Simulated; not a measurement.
Nudged elastic band run: C₂H₁₀AlNOSi

Input file:

```yaml
crystal:
  periodic: [false, false, false]
  atoms:
    - { symbol: C, position_ang: [0.738058, 0.808968, 1.850866] }
    - { symbol: "N", position_ang: [1.296699, 0.305553, 0.515441] }
    - { symbol: Si, position_ang: [0.078568, -0.75501, -0.321037] }
    - { symbol: Al, position_ang: [0.976608, -1.621387, -2.276411] }
    - { symbol: C, position_ang: [-1.392678, 0.447669, -0.599022] }
    - { symbol: O, position_ang: [-1.916883, 0.876564, 0.746353] }
    - { symbol: H, position_ang: [1.345185, 1.669055, 2.216025] }
    - { symbol: H, position_ang: [0.723095, 0.034263, 2.658408] }
    - { symbol: H, position_ang: [-0.321564, 1.132363, 1.657996] }
    - { symbol: H, position_ang: [2.159551, -0.277829, 0.762067] }
    - { symbol: H, position_ang: [-0.4604, -1.791699, 0.578175] }
    - { symbol: H, position_ang: [2.351776, -2.256932, -2.26694] }
    - { symbol: H, position_ang: [0.192239, -1.575118, -3.571613] }
    - { symbol: H, position_ang: [-1.047296, 1.335271, -1.189358] }
    - { symbol: H, position_ang: [-2.209747, -0.031909, -1.201899] }
    - { symbol: H, position_ang: [-2.53611, 1.677479, 0.485249] }
basis:
  gaussian: { orbitals: STO-3G }
hamiltonian:
  xc: blyp
  dispersion: d4
neb:
  order_check: false
  images: 4
  f_tol: 0.05
  max_iterations: 60
  initial_path: idpp
  climbing: false
  final_atoms:
    - { symbol: C, position_ang: [1.68881541, 0.19416102, 1.75712497] }
    - { symbol: "N", position_ang: [0.48253167, 0.80189765, 1.04021605] }
    - { symbol: Si, position_ang: [-0.35887056, -0.4278194, -0.02480844] }
    - { symbol: Al, position_ang: [0.98692491, -1.51580649, -1.58684307] }
    - { symbol: C, position_ang: [-1.77738456, 0.55546578, -0.86692071] }
    - { symbol: O, position_ang: [-2.80431447, 0.90318712, 0.16480144] }
    - { symbol: H, position_ang: [2.17750112, 0.97295875, 2.3846086] }
    - { symbol: H, position_ang: [2.48126397, -0.24450625, 1.0925947] }
    - { symbol: H, position_ang: [1.33229213, -0.61592606, 2.43037559] }
    - { symbol: H, position_ang: [0.90989364, 1.54798414, 0.39799621] }
    - { symbol: H, position_ang: [-0.98024671, -1.34867261, 0.92604352] }
    - { symbol: H, position_ang: [1.58434639, -2.87897448, -1.29755402] }
    - { symbol: H, position_ang: [1.32498038, -0.84356382, -2.90306499] }
    - { symbol: H, position_ang: [-1.35875022, 1.47571035, -1.35854493] }
    - { symbol: H, position_ang: [-2.22631135, -0.05249926, -1.70100857] }
    - { symbol: H, position_ang: [-3.48557076, 1.45370456, -0.41071633] }
```

Run as:

```bash
$ dft run input.yaml --threads 1 --pin off --max-ram 2048MiB --backend cpu --events-out ev --progress --plain --runs-dir out
```

Output, in part (warnings, iteration lines, the closing report on the highest movable image, with atoms numbered from 0):

```
NEB end point (image 0): max|allowed force component| = 1.093e-2 eV/Å (the criterion of neb.relax_end_points is 1.000e-2)
NEB end point (image 5): max|allowed force component| = 1.185e-2 eV/Å (the criterion of neb.relax_end_points is 1.000e-2)
NEB iter   1: max|band force component| = 1.574e0 eV/Å  barrier→ = 0.4464 eV  barrier← = 0.2626 eV  Δτ_max = 0.2000 Å  (146 SCF iters)
NEB iter   2: max|band force component| = 3.227e-1 eV/Å  barrier→ = 0.2768 eV  barrier← = 0.0930 eV  Δτ_max = 0.0587 Å  (101 SCF iters)
NEB iter   3: max|band force component| = 1.858e-1 eV/Å  barrier→ = 0.2481 eV  barrier← = 0.0643 eV  Δτ_max = 0.0612 Å  (104 SCF iters)
NEB iter   4: max|band force component| = 1.575e-1 eV/Å  barrier→ = 0.2414 eV  barrier← = 0.0576 eV  Δτ_max = 0.0837 Å  (101 SCF iters)
NEB iter   5: max|band force component| = 9.278e-2 eV/Å  barrier→ = 0.2385 eV  barrier← = 0.0547 eV  Δτ_max = 0.0263 Å  (102 SCF iters)
NEB iter   6: max|band force component| = 4.586e-2 eV/Å  barrier→ = 0.2373 eV  barrier← = 0.0534 eV  Δτ_max = 0.0000 Å  (203 SCF iters)
Total energy: -19998.86093884 eV, -734.9445837875 hartree
Atom 0 at     1.252304     0.565233     2.039823 Å, force     0.019321    -0.029987     0.021977 eV/Å
Atom 1 at     0.919576     0.821675     0.576323 Å, force    -0.040073     0.040113     0.018792 eV/Å
Atom 2 at    -0.177651    -0.447133    -0.150681 Å, force    -0.001888    -0.004108    -0.045346 eV/Å
Atom 3 at     0.876914    -1.935726    -1.592978 Å, force     0.029833     0.001616     0.025675 eV/Å
Atom 4 at    -1.576537     0.529447    -1.038684 Å, force     0.012881    -0.008794    -0.004020 eV/Å
Atom 5 at    -2.443699     1.167486     0.000314 Å, force    -0.017062     0.005894     0.000919 eV/Å
Atom 6 at     1.906640     1.383381     2.418372 Å, force    -0.000090     0.006372    -0.007296 eV/Å
Atom 7 at     1.771524    -0.406484     2.256563 Å, force    -0.001025     0.012195    -0.004245 eV/Å
Atom 8 at     0.308120     0.578088     2.626475 Å, force     0.005004     0.001226     0.004458 eV/Å
Atom 9 at     1.864578     0.816100     0.078019 Å, force     0.016730    -0.023670    -0.020224 eV/Å
Atom 10 at    -0.828035    -1.104039     0.982141 Å, force    -0.009751    -0.002069     0.002195 eV/Å
Atom 11 at     1.691886    -3.082587    -1.030806 Å, force     0.000052    -0.009085    -0.007098 eV/Å
Atom 12 at     0.828157    -1.739880    -3.094672 Å, force    -0.009597     0.001521     0.004000 eV/Å
Atom 13 at    -1.129902     1.294215    -1.729202 Å, force     0.002570    -0.002251     0.007881 eV/Å
Atom 14 at    -2.170955    -0.164352    -1.696624 Å, force    -0.005794     0.008258    -0.001348 eV/Å
Atom 15 at    -3.115819     1.701878    -0.600083 Å, force    -0.001111     0.002771     0.003682 eV/Å
Dipole moment:     0.192014    -0.317583    -0.322890 e Å
```

The forces met the threshold. No image climbed, so the highest image needn't sit at the top of the path. Limits of this set-up: minimal basis.

Final band (atoms are numbered from 1 in the order of the input):

| image | path coordinate (Å) | energy (eV) | dihedral C1–N2–Si3–Al4 (°) |
| --- | --- | --- | --- |
| 0 | 0.00 | 0.000 | -176 |
| 1 | 1.24 | 0.099 | -154 |
| 2 | 2.48 | 0.205 | -131 |
| 3 | 3.72 | 0.237 | -106 |
| 4 | 4.97 | 0.205 | -79 |
| 5 | 6.21 | 0.184 | -54 |

The run took 2.1 min on 1 thread of Arm Neoverse V1 (shared host), peak memory 0.11 GiB.
